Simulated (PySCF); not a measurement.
Species: C5H7F3O.
Geometry (PBE0-D3(BJ)/def2-SVP, Å), atoms numbered from 1 in this order:
```xyz
16
C5H7F3O angstrom
F      1.6625   -0.4988   -1.6331
C      1.7710    0.2726   -0.5246
F      2.7625   -0.2480    0.2350
C      0.4776    0.2698    0.2514
C      0.0519   -1.1349    0.7098
O     -1.3578   -1.1984    0.5363
C     -1.8520    0.0315    0.1917
F     -2.1559    0.7607    1.3247
C     -0.7355    0.7365   -0.5505
H      2.0759    1.2841   -0.8463
H      0.6188    0.9244    1.1248
H      0.5114   -1.9233    0.0935
H      0.3094   -1.3218    1.7628
H     -2.7906   -0.1044   -0.3672
H     -0.8708    1.8260   -0.5740
H     -0.6847    0.3544   -1.5814
```

Mulliken charges (e) from the PBE0/pcSseg-1 density (PySCF), one withheld:

```
atom      bonded to   charge
  F1             C2  -0.3001
  C2   F1 F3 C4 H10        ?
  F3             C2  -0.3014
  C4   C2 C5 C9 H11  -0.5171
  C5  C4 O6 H12 H13  +0.1861
  O6          C5 C7  -0.4961
  C7   O6 F8 C9 H14  +0.4185
  F8             C7  -0.3374
  C9  C7 C4 H15 H16  -0.1769
 H10             C2  +0.1045
 H11             C4  +0.1561
 H12             C5  +0.1283
 H13             C5  +0.1339
 H14             C7  +0.1134
 H15             C9  +0.1486
 H16             C9  +0.1434
```

Question: What is the charge on C2?

Answer: The charges add up to the total charge, 0. The others sum to -0.5962, which leaves +0.5962 e for C2 (CHF2 carbon); the computed value is +0.5961, the difference coming from rounding.

Question: Add each hydrogen's charge to the atom that carries it.

Answer: C2 +0.7006, C4 -0.3610, C5 +0.4483, C7 +0.5319, C9 +0.1151. Atoms without hydrogen keep their charges.

Question: Across which bond do the charges differ most?

Answer: C2–C4: +0.5961 on C2 against -0.5171 on C4, a difference of 1.1132 e.

Question: Take the bonds between elements whose Pauling electronegativities differ by more than 0.25. In how many does the more electronegative atom carry the lower charge?

Answer: In 8 of 12; it doesn't in C2–H10, C5–H12, C5–H13 and C7–H14.

Question: How much positive and how much negative charge does this set hold in all?

Answer: +2.1289 e on 10 atoms and -2.1290 e on 6.

The Mulliken scheme counts on each atom the diagonal of the density matrix times the overlap matrix over that atom's basis functions. The structure is a single PBE0-D3(BJ)/def2-SVP conformer in the gas phase; no vibrational or solvent corrections.

Timing: the PBE0/pcSseg-1 NMR shielding run behind this (16 atoms in its input) took 32 s of wall time on one thread of Arm Neoverse V1, with a peak memory of 0.95 GiB. The host was shared, so the time is rough.
